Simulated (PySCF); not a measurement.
Cl4Ti, triplet, at a GFN2-xTB geometry (such geometries of metal compounds can be far from the true shape) (the multiplicity is a formal guess), with bond 5-1 at 2.2 times its length.

PySCF was given this input:
```python
from pyscf import gto, scf

mol = gto.M(
    atom='''
Ti    0.00025670    0.01043179    0.01991298
Cl    1.75167063   -0.53833503   -1.18923378
Cl    0.62939803    0.50034952    2.06805868
Cl   -0.97459407    1.75765139   -0.88960055
Cl   -3.08879557   -3.70597301    0.17873157
''',
    basis='sto-3g',
    spin=2,
    verbose=4,
)

mf = scf.UHF(mol)
mf.kernel()
mo_i, mo_e, stable_i, stable_e = mf.stability(internal=True, external=True, return_status=True, nroots=6, tol=1e-6)
print('internally stable:', stable_i, ' externally stable:', stable_e)
if not stable_i:
    umf = mf.copy()
    umf.scf_summary = {}
    umf.kernel(umf.make_rdm1(mo_i, mf.mo_occ))
```

Question: What does this run give for the number of basis functions, Mulliken (on the basis functions themselves) charges in atom order?

Answer: 
```yaml
number_of_basis_functions: 54
Mulliken (on the basis functions themselves) charges in atom order: Ti1 0.92, Cl2 -0.31, Cl3 -0.31, Cl4 -0.31, Cl5 0.00
```

These values belong to the state on which the SCF converged, which isn't shown to be the lowest.
